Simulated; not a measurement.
**One arrangement of a pair**

The pair of Br⁻ (SMILES [Br-], atom 1) and CH$_{2}$F$_{2}$ (SMILES FCF, atoms 2–6), both closed shells, in one local arrangement (a lower one may exist), relaxed at PBE0-D4/def2-TZVPD:

```
atom    x (Å)    y (Å)    z (Å)
 Br1   0.1197  -0.0059  -3.0264
  F2   0.2792   1.0959   1.2780
  C3  -0.0470   0.0014   0.5277
  F4   0.2524  -1.0985   1.2812
  H5  -1.1238   0.0142   0.3465
  H6   0.5193  -0.0069  -0.4070
```

Basis: def2-TZVPPD, with def2-QZVPPD for the basis limit; cores frozen in the correlated methods. Filled d shells of the heavier atoms are correlated. The def2 sets are not built for correlating such inner shells, so the correlated values are less sure here. B3LYP uses VWN-RPA correlation. Extrapolation: Hartree–Fock as exp(−7.88 √X), correlation as X^−2.97. Interaction energies count from these two fragments, frozen as in the pair, with the counterpoise correction; negative means bound.

Task: What is the interaction energy by CCSD(T) at an estimated basis limit (MP2 extrapolated from triple and quadruple zeta, plus CCSD(T) − MP2 in triple zeta)? (To be estimated.)

Result: By the calculation: -46.8 kJ/mol. Hartree–Fock alone gives -38.6 kJ/mol at the basis limit. It counts from the two fragments frozen as in the pair.

The same quantity by other methods in triple zeta, and each one's difference from that estimate:
```csv
method,E_int (kJ/mol),difference
PBE-D4,-45.4,1.4
revPBE-D4,-43.1,3.7
BLYP-D4,-43.2,3.7
r2SCAN-D4,-44.1,2.7
B97M-V,-43.4,3.4
PBE0-D4,-46.6,0.2
B3LYP-D4,-45.5,1.4
HSE06-D4,-46.6,0.3
wB97X-V,-45.6,1.3
wB97M-V,-45.5,1.3
B2PLYP,-42.3,4.6
HF,-38.6,8.3
MP2,-44.1,2.8
CCSD,-43.1,3.8
CCSD(T),-43.7,3.1
```
Differences are method less estimate.

Task: Which atoms make the shortest contact between the fragments?

Result: Br1 and H6, 2.65 Å apart.

Energy to bend the free fragments (PBE0-D4 minima) into their shapes in the pair, CCSD(T)/def2-TZVPPD: CH$_{2}$F$_{2}$ 1.1 kJ/mol. This must be added to the interaction energy to get the binding energy from relaxed fragments.

Basis-set superposition shift (counterpoise-corrected less uncorrected): CCSD(T) 4.3; MP2 4.1; HF 0.3; PBE0-D4 0.4; wB97M-V 0.4 kJ/mol.

The T1 diagnostic stays at or below 0.013.

For scale, one of the runs: CCSD(T)/def2-TZVPPD, 208 basis functions, launched by `dft run in.yaml --threads 4 --pin off --events-out ev --progress --plain --max-ram 9574MiB`. The run took 11 s on 4 CPU threads of an AMD EPYC 9R45 (shared host), with 2 GiB of host memory at its peak.
